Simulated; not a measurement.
Species: C10H8, SMILES `C=C1C=c2ccccc2=C1` (charge 0, multiplicity 1).

Q: Give a relaxed geometry from PBE-D3(BJ)/def2-SVP.

A: the end point of this relaxation (outside a Z-matrix the atoms follow the SMILES, hydrogens last).
Z-matrix (Å, degrees):
```
C
C 1 1.3815
H 2 1.0970 1 127.64
C 1 1.4392 2 132.20 3 0.01
C 4 1.3745 1 119.19 2 -179.99
H 4 1.1008 5 120.98 1 -180.00
H 5 1.1009 4 119.88 6 0.00
C 5 1.4517 7 118.43 4 -180.00
C 8 1.3745 5 121.69 7 180.00
H 9 1.1008 8 120.98 5 -180.00
H 8 1.1009 9 119.88 10 0.00
C 9 1.4392 10 119.83 8 179.99
C 12 1.3815 9 132.20 10 0.00
H 13 1.0970 12 127.64 9 -0.01
C 2 1.4712 3 125.05 1 180.00
C 15 1.3612 2 126.00 3 0.00
H 16 1.1015 15 121.25 2 -180.00
H 16 1.1015 17 117.49 15 -179.99
```
